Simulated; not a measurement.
A set of 12 reactions (hydrogenolysis), with CCSD(T)/CBS values in kJ/mol:

```tsv
reaction	ΔE
`C#C[Si](C)(C)Cl` + H₂ → `C#C[SiH](C)Cl` + CH₄	-14.5
`CBC(C)N` + H₂ → `CCN` + `BC`	-17.1
`C[Se]CC=S` + H₂ → `C[Se]C` + `C=S`	-21.1
`C[CH2][AlH][SiH3]` + H₂ → `[AlH2][SiH3]` + `CC`	-30.6
`O[SiH](O)S[SiH3]` + H₂ → `O[SiH2]O` + `[SiH3]S`	57.1
`FC(F)OC(F)(F)F` + H₂ → `FC(F)OC(F)F` + H–F	-59.1
`[SiH3]B1OCO1` + H₂ → `B1OCO1` + SiH₄	-37.8
`F[SiH](Cl)C(F)(F)F` + H₂ → `FC(F)(F)[SiH2]Cl` + H–F	114.6
`CC(C)CCS` + H₂ → `CCC(C)C` + H₂S	-67.2
`Cl[SiH]1C=C1` + H₂ → `C1=C[SiH2]1` + HCl	82.8
`[NH2][Ge][NH2]` + H₂ → `[NH2][GeH]` + NH₃	41.4
`O[Si](F)([AlH2])CCl` + H₂ → `O[SiH](F)CCl` + `[AlH3]`	-10.7
```

Program: an electronic-structure code. Geometries: PBE0-D4/def2-TZVP. ΔE: electronic, gas phase. CCSD(T)/CBS adds triple-zeta CCSD(T) − MP2 to the extrapolated MP2 energy (def2 sets, frozen cores). This one scheme is used for every species. Functionals use def2-TZVPP. B3LYP here is the variant with VWN-RPA as its local correlation; programs differ in this. For Ge, Se outer-core shells are correlated without core-valence functions, which leaves a few kJ/mol of doubt a bond. Scalar relativity is left out up to krypton. One conformer a species, not always the lowest. Close contacts that the SMILES don't draw, and that count in the energies: Cl···Al 2.57 Å in `O[Si](F)([AlH2])CCl`.

(1) Give the mean, mean absolute and largest difference (level minus CCSD(T)/CBS, kJ/mol) for: PBE-D4, B3LYP-D4, ωB97X-V, ωB97M-V, B2PLYP, PBE, r2SCAN, B3LYP, HF/def2-TZVPP, SCS-MP2/def2-TZVPP, CCSD/def2-TZVPP, CCSD(T)/def2-TZVPP, MP2/def2-QZVPP, MP2/CBS(def2). (Best estimate.)

The largest T1 diagnostic in the set is 0.016, for `C=S` (customary mark 0.02).

CCSD(T)/CBS is a level of theory with its own doubt, and the functionals carry their triple-zeta basis error, so these figures describe this set and don't rank the functionals.

Answers

(1) The program gave:
```csv
level,mean,mean absolute,largest
PBE-D4,6.1,6.9,20.6
B3LYP-D4,0.0,2.6,7.6
ωB97X-V,-0.7,3.8,16.0
ωB97M-V,0.5,3.0,15.2
B2PLYP,-5.3,6.6,-10.4
PBE,-0.3,5.5,13.8
r2SCAN,4.5,5.0,21.0
B3LYP,-10.1,11.0,-18.7
HF/def2-TZVPP,-23.5,25.0,-45.8
SCS-MP2/def2-TZVPP,-3.1,4.2,-13.0
CCSD/def2-TZVPP,-7.5,8.0,-12.9
CCSD(T)/def2-TZVPP,-2.4,3.3,-5.7
MP2/def2-QZVPP,4.6,5.6,11.5
MP2/CBS(def2),5.6,6.6,13.3
```

Wall times of runs on species here (2 to 18 atoms): PBE-D4/def2-TZVPP single point (36 runs), 0.1 to 20 s each on 2 to 4 threads, plus one NVIDIA H100 GPU for 3 of the runs; B97M-V/def2-TZVPP single point (30 runs), 0.15 to 17 s each on 2 to 4 threads, plus one NVIDIA H100 GPU for 2 of the runs; CCSD(T)/def2-TZVPP single point (36 runs), 0.1 s to 15 min each on 2 to 4 threads, plus one NVIDIA H100 GPU for 4 of the runs; PBE0-D4/def2-TZVP vibrational analysis (28 runs), 0.15 s to 4.8 min each on 2 to 4 threads. They ran on various AMD EPYC, Arm Neoverse and Intel Xeon processors (where recorded). Some hosts and some GPUs were shared, so the times are rough. The program was a development build.
